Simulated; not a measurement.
Species: Rf9+. Configuration: [Rn] 5f9.

Calculated with a radial shooting solver on a logarithmic mesh with Libxc functionals: non-relativistic Kohn-Sham, PBE, spin-polarised, spherical densities, point nucleus; open shells are filled with parallel spins first (spin-orbit coupling, left out, can overturn this in heavy ions); relativity is left out, which matters for an element this heavy.

Energy parts (eV):
total: -933814.56
kinetic: 933657.65
electron-nucleus: -2201030.63
Hartree: 347886.80
exchange-correlation: -14328.39

Orbitals (lengths in bohr, moments of r in powers of bohr; <r^-3> diverges for s and p1/2; r(90%) holds 90 % of the orbital's charge):
orbital  occ.  eigenvalue (eV)  r(90%)  <r^-3>      <r>       <r^4>
1s up       1        -129744.8  0.0258       -  0.01453   1.998e-07
1s down     1        -129744.8  0.0258       -  0.01453   1.998e-07
2s up       1        -23199.06  0.0926       -  0.06053  0.00003065
2s down     1        -23198.92  0.0926       -  0.06052  0.00003065
2p up       3        -22542.62  0.0821   41260  0.05096  0.00001886
2p down     3        -22542.54  0.0821   41260  0.05096  0.00001886
3s up       1        -6203.003   0.217       -   0.1493   0.0009481
3s down     1        -6201.492   0.217       -   0.1493   0.0009481
3p up       3        -5873.086   0.209    9592   0.1411   0.0008120
3p down     3        -5871.689   0.209    9594   0.1411   0.0008120
3d up       5        -5256.441   0.187    1769   0.1217   0.0005048
3d down     5        -5255.397   0.187    1770   0.1216   0.0005046
4s up       1        -1780.920   0.442       -   0.3116     0.01672
4s down     1        -1780.341   0.442       -   0.3115     0.01670
4p up       3        -1621.930   0.443    2634   0.3091     0.01675
4p down     3        -1621.317   0.443    2634   0.3090     0.01672
4d up       5        -1323.773   0.442   454.0   0.3013     0.01629
4d down     5        -1323.052   0.442   454.0   0.3012     0.01626
4f up       7        -905.8525   0.428   125.1   0.2810     0.01401
4f down     7        -904.7173   0.427   125.1   0.2809     0.01397
5s up       1        -517.9728   0.865       -   0.6175      0.2495
5s down     1        -513.7620   0.865       -   0.6170      0.2490
5p up       3        -450.8677   0.896   711.1   0.6349      0.2851
5p down     3        -446.6044   0.896   713.3   0.6345      0.2848
5d up       5        -330.0861   0.973   108.3   0.6777      0.3908
5d down     5        -325.7683   0.974   108.6   0.6776      0.3923
5f up       7        -179.4784    1.19   21.61   0.7937      0.8465
5f down     2        -175.3586    1.20   21.50   0.7976      0.8736
6s up       1        -176.5638    1.73       -    1.244       3.989
6s down     1        -174.6632    1.74       -    1.253       4.098
6p up       3        -153.1588    1.85   163.0    1.324       5.189
6p down     3        -151.5776    1.86   158.5    1.334       5.339
6d up       0        -114.2550    2.16   21.24    1.532       9.510
6d down     0        -113.2464    2.18   20.65    1.544       9.801
6f up       0         -73.1460    2.89   3.531    2.031       30.00
6f down     0         -72.6846    2.91   3.508    2.047       30.89
7s up       0         -86.1865    3.12       -    2.277       43.20
7s down     0         -85.6944    3.14       -    2.289       44.11
7p up       0         -77.0852    3.35   54.33    2.433       56.68
7p down     0         -76.6609    3.36   53.56    2.446       57.90

The highest occupied level is 6p down at -151.58 eV. The density falls to 0.001 e/bohr^3 at r = 2.71 bohr. Spin moment in Bohr magnetons: 5. For comparison, the ionisation energy in NIST's Atomic Spectra Database is 169 eV (theoretical). In exact Kohn-Sham theory the highest level is minus the ionisation energy, but local and semilocal functionals leave it too shallow, through self-interaction and a potential that decays too fast; potentials with the right tail come closer. Virial ratio -V/T = 2.00017. The spin density at the nucleus is -0.355 e/bohr^3 (1s 0.004, 2s -0.727, 3s -1.226, 4s -0.612, 5s -2.531, 6s 4.738).

Cost: the run behind this took 0.26 s on one thread (processor not recorded).
